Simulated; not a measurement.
Species: Gd10+. Configuration: [Kr] 4d10 4f5 5s2 5p1. All-electron calculation, Dirac Kohn-Sham, BLYP, spin-unpolarised, spherical densities, finite nucleus; open shells fill j = l - 1/2 first; Fermi nuclear charge, rms radius 5.1569 fm. Program: a radial shooting solver on a logarithmic mesh with Libxc functionals.

Normalised radial functions P(r) = r R(r) (large component), r in bohr:

r	4p1/2
0.0035	0.0381
0.004009	0.0457
0.004593	0.0550
0.005263	0.0663
0.006029	0.0800
0.006908	0.0965
0.007914	0.1162
0.009067	0.1398
0.01039	0.1678
0.0119	0.2006
0.01363	0.2385
0.01562	0.2817
0.0179	0.3299
0.0205	0.3824
0.02349	0.4374
0.02691	0.4924
0.03083	0.5433
0.03533	0.5849
0.04047	0.6101
0.04637	0.6107
0.05312	0.5776
0.06038	0.5082
0.06917	0.3875
0.07925	0.2167
0.0908	0.0007
0.104	-0.2458
0.1192	-0.4972
0.1365	-0.7177
0.1564	-0.8649
0.1792	-0.8971
0.2053	-0.7836
0.2352	-0.5155
0.2695	-0.1145
0.3088	0.3659
0.3538	0.8481
0.4053	1.2476
0.4643	1.4946
0.532	1.5543
0.6095	1.4374
0.6983	1.1940
0.8	0.8931
0.9166	0.6002
1.05	0.3602
1.203	0.1910
1.378	0.0884
1.579	0.0350
1.809	0.0117
2.073	0.0032
2.375	0.0007
2.721	0.0001
3.117	0.0000
3.571	0.0000
4.091	0.0000

4p1/2: eigenvalue -463.85 eV, 2 radial nodes at r = 0.0908, 0.279 bohr, <r> = 0.560 bohr, 90 % of the charge inside 0.814 bohr.

Run time: the run behind this took 0.16 s on one thread (processor not recorded).
